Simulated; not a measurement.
Question: Bk V, configuration [Rn] 5f7. Calculated with a radial shooting solver on a logarithmic mesh with Libxc functionals: scalar-relativistic Kohn-Sham, SCAN, spin-polarised, spherical densities, finite nucleus; open shells are filled with parallel spins first (spin-orbit coupling, left out, can overturn this in heavy ions); meta-GGA in the generalised Kohn-Sham scheme; Fermi nuclear charge, rms radius 5.82 fm (estimated from 0.836 A^(1/3) + 0.57 fm). Some entries of the table are withheld. Estimate them.

| orbital | occ. | eigenvalue (eV) | <1/r> (bohr^-1) |
|---|---|---|---|
| 1s down | 1 | -132242.2 | 135.3 |
| 1s up | 1 | -132242.2 | 135.3 |
| 2s up | 1 | -25317.38 | 31.96 |
| 2s down | 1 | -25317.31 | 31.96 |
| 2p up | 3 | -20632.21 | 25.86 |
| 2p down | 3 | -20632.14 | 25.86 |
| 3s up | 1 | -6552.038 | 11.72 |
| 3s down | 1 | -6551.193 | 11.72 |
| 3p up | 3 | -5263.071 | 10.03 |
| 3p down | 3 | -5262.096 | 10.03 |
| 3d up | 5 | -4229.777 | 9.232 |
| 3d down | 5 | -4228.897 | 9.233 |
| 4s up | 1 | -1763.317 | 5.127 |
| 4s down | 1 | -1762.618 | 5.126 |
| 4p up | 3 | -1341.773 | 4.454 |
| 4p down | 3 | -1341.148 | 4.453 |
| 4d up | 5 | -946.6949 | 4.018 |
| 4d down | 5 | -945.9230 | 4.018 |
| 4f up | 7 | -541.1563 | 3.676 |
| 4f down | 7 | -539.9276 | 3.677 |
| 5s up | 1 | -437.6730 | 2.342 |
| 5s down | 1 | -434.4460 | 2.350 |
| 5p up | 3 | -304.6889 | 2.011 |
| 5p down | 3 | -300.5728 | 2.018 |
| 5d up | 5 | -171.3605 | 1.694 |
| 5d down | 5 | -166.4691 | 1.696 |
| 6s up | 1 | -98.3185 | (1) |
| 6s down | 1 | -96.2674 | (2) |
| 6p up | 3 | -65.5390 | 0.8167 |
| 6p down | 3 | -63.6028 | 0.8105 |
| 5f up | 7 | -49.3980 | 1.187 |

Answer: 
(1) 6s up <1/r> (bohr^-1): 1.020
(2) 6s down <1/r> (bohr^-1): 1.005

Timing: the calculation behind this took 0.45 s of wall time on one thread (processor not recorded).
